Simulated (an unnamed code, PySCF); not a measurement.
hexa-1,5-dien-3-yne (C6H6), SMILES C=CC#CC=C.

The structure is a stationary point at PBE0-D3(BJ)/def2-SVP.

Vertical ionisation energy (IE) and electron affinity (EA) in eV. Rows of orbital energies are one-electron estimates. Where ΔSCF, EOM or ADC give a negative EA the extra electron is unbound and the value depends on the basis.

```json
[
 {"level": "−ε(HOMO), −ε(LUMO), ωB97X/def2-TZVP (PySCF)", "IE": "8.63", "EA": "-0.47"},
 {"level": "−ε(HOMO), −ε(LUMO), PBE/def2-TZVP (PySCF)", "IE": "[?]", "EA": "[?]"},
 {"level": "ΔSCF, PBE0/def2-TZVPD (unnamed code), final states of multiplicity 2 and 2", "IE": "8.33", "EA": "-0.04"},
 {"level": "ΔSCF, PBE/def2-TZVPD (unnamed code), final states of multiplicity 2 and 2", "IE": "8.29", "EA": "0.04"}
]
```

Question: Some entries are withheld; supply them. (The exact figures need the calculation; the answer reports its results.)

Answer: 
- −ε(HOMO), −ε(LUMO), PBE/def2-TZVP (PySCF), IE: 5.61
- −ε(HOMO), −ε(LUMO), PBE/def2-TZVP (PySCF), EA: 2.43

Question: What vertical singlet–triplet gap does ΔSCF give with PBE0/def2-TZVPD (unnamed code) and with PBE/def2-TZVPD (unnamed code)? (An estimate is asked for; the answer gives what the named calculation found.)

Answer: 2.73 and 2.64 eV (triplet above singlet where positive).
